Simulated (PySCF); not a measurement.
CH₃Be, charge +1, triplet, geometry from GFN2-xTB of the parent state (such geometries of metal compounds can be far from the true shape) (a state made from the parent by changing its charge; the spin is typed, not shown lowest).

The PySCF input:
```python
from pyscf import gto, scf, dft

mol = gto.Mole()
mol.atom = '''
    Be   -0.90817674   -0.55777950   -0.75170537
    C     0.30312316    0.18617069    0.25089754
    H     0.87268729   -0.53036653    0.84575680
    H    -0.10734194    0.89666248    0.97090187
    H     1.04862262    0.74779794   -0.31522242
'''
mol.basis = 'def2-svp'
mol.charge = 1
mol.spin = 2
mol.verbose = 4
mol.build()

mf = dft.UKS(mol)
mf.xc = 'b3lyp'
mf.kernel()
```

Q: Predict the HOMO energy from PySCF with B3LYP/def2-SVP.

A: -11.85 eV

Q: Estimate the Mulliken (on the basis functions themselves) charges in atom order that B3LYP/def2-SVP returns for this input.

A: Be1 0.61, C2 -0.16, H3 0.18, H4 0.18, H5 0.18

These values belong to the state on which the SCF converged, which isn't shown to be the lowest.
